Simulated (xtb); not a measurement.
xtb input (GFN1-xTB):

```bash
xtb mol.xyz --gfn 1 --sp --chrg 0 --uhf 0
```
mol.xyz:
```
6

C      0.49340060    -0.59685356     0.01157239
C     -0.79925408    -0.33162174     0.07436030
F     -1.72376420    -1.26740236     0.19996887
F     -1.34397049     0.86328454     0.02315194
Cl     1.68238799     0.63658921    -0.15211773
H      0.84413723    -1.61410440     0.06231804
```

End of the output:

```
         :::::::::::::::::::::::::::::::::::::::::::::::::::::
         ::                     SUMMARY                     ::
         :::::::::::::::::::::::::::::::::::::::::::::::::::::
         :: total energy             -19.266094400603 Eh    ::
         :: gradient norm              0.005671288336 Eh/a0 ::
         :: HOMO-LUMO gap              4.771999216920 eV    ::
         ::.................................................::
         :: SCC energy               -19.363184537100 Eh    ::
         :: -> electrostatic           0.033741828527 Eh    ::
         :: repulsion energy           0.098676088604 Eh    ::
         :: dispersion energy         -0.001585952107 Eh    ::
         :: halogen bond corr.         0.000000000000 Eh    ::
         :: add. restraining           0.000000000000 Eh    ::
         :: total charge               0.000000000000 e     ::
         :::::::::::::::::::::::::::::::::::::::::::::::::::::

           -------------------------------------------------
          |                Property Printout                |
           -------------------------------------------------

    * Orbital Energies and Occupations

         #    Occupation            Energy/Eh            Energy/eV
      -------------------------------------------------------------
         1        2.0000           -0.9317547             -25.3543
       ...           ...                  ...                  ...
         3        2.0000           -0.9035690             -24.5874
         4        2.0000           -0.7159730             -19.4826
         5        2.0000           -0.6664492             -18.1350
         6        2.0000           -0.6411899             -17.4477
         7        2.0000           -0.6363442             -17.3158
         8        2.0000           -0.6151910             -16.7402
         9        2.0000           -0.5829831             -15.8638
        10        2.0000           -0.5724655             -15.5776
        11        2.0000           -0.5652909             -15.3823
        12        2.0000           -0.5548633             -15.0986
        13        2.0000           -0.5188366             -14.1183
        14        2.0000           -0.4747953             -12.9198
        15        2.0000           -0.4424241             -12.0390 (HOMO)
        16                         -0.2670564              -7.2670 (LUMO)
Note: The following floating-point exceptions are signalling: IEEE_DENORMAL
normal termination of xtb
        17                         -0.2146414              -5.8407
        18                         -0.1229777              -3.3464
        19                         -0.0627594              -1.7078
        20                         -0.0600682              -1.6345
        21                         -0.0600546              -1.6342
        22                         -0.0278413              -0.7576
        23                         -0.0104941              -0.2856
        24                          0.0289236               0.7870
        25                          0.2293080               6.2398
        26                          0.3830586              10.4236
        27                          0.5735131              15.6061
      -------------------------------------------------------------
                  HL-Gap            0.1753677 Eh            4.7720 eV
             Fermi-level           -0.3547402 Eh           -9.6530 eV

  Mulliken/CM5 charges         n(s)   n(p)   n(d)
     1C    -0.01487 -0.06120   1.038  2.977  0.000
     2C     0.44645  0.48199   0.988  2.565  0.000
     3F    -0.22393 -0.24636   1.817  5.407  0.000
     4F    -0.21698 -0.23924   1.814  5.403  0.000
     5Cl   -0.05946 -0.06200   1.942  5.125 -0.008
     6H     0.06879  0.12681   0.931  0.000  0.000

Wiberg/Mayer (AO) data.
largest (>0.10) Wiberg bond orders for each atom

 ---------------------------------------------------------------------------
     #   Z sym  total        # sym  WBO       # sym  WBO       # sym  WBO
 ---------------------------------------------------------------------------
     1   6 C    3.934 --     2 C    1.779     5 Cl   1.018     6 H    0.970
     2   6 C    3.788 --     1 C    1.779     4 F    0.972     3 F    0.960
     3   9 F    1.115 --     2 C    0.960
     4   9 F    1.126 --     2 C    0.972
     5  17 Cl   1.138 --     1 C    1.018
     6   1 H    1.003 --     1 C    0.970
 ---------------------------------------------------------------------------

Topologies differ in total number of bonds
Writing topology from bond orders to xtbtopo.mol

 dipole moment from electron density (au)
     X       Y       Z
   0.3767  -0.4490   0.0084  total (Debye):    1.490

           -------------------------------------------------
          | TOTAL ENERGY              -19.266094400603 Eh   |
          | GRADIENT NORM               0.005671288336 Eh/α |
          | HOMO-LUMO GAP               4.771999216920 eV   |
           -------------------------------------------------

------------------------------------------------------------------------
------------------------------------------------------------------------
 total:
 SCF:
```
